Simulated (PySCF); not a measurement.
Here is a job for PySCF: thienothiophene with one C–H bond (the first C and the first H listed) stretched to 1.6 times its relaxed length, run as a closed-shell singlet.
```python
from pyscf import gto, scf

mol = gto.M(
    atom='''
C     2.22003131   -0.07797162    0.44942758
C     1.63481759    0.09787413   -0.76183178
C     0.22889463    0.09082685   -0.64938130
S    -1.09106418    0.25587010   -1.75177317
C    -2.22003131    0.07797162   -0.44942758
C    -1.63481759   -0.09787413    0.76183178
C    -0.22889463   -0.09082685    0.64938130
S     1.09106418   -0.25587010    1.75177317
H     3.89605809   -0.13964839    0.80851094
H     2.17150947    0.22543816   -1.68349378
H    -3.26754805    0.11651960   -0.67385468
H    -2.17150947   -0.22543816    1.68349378
''',
    basis='sto-3g',
    verbose=4,
)

mf = scf.RHF(mol)
mf.kernel()
mf.analyze()
```

### Question
What is the computed nuclear repulsion energy (HF/STO-3G (PySCF))?

### Answer
475.3448 Eh

### Question
Estimate the total energy that HF/STO-3G returns for this input.

### Answer
-1012.9433 Eh

### Question
Give the HOMO energy at the level HF/STO-3G.

### Answer
-5.88 eV

### Question
Estimate the HOMO-LUMO gap that HF/STO-3G returns for this input.

### Answer
12.26 eV

### Question
Give the number of basis functions at the level HF/STO-3G.

### Answer
52
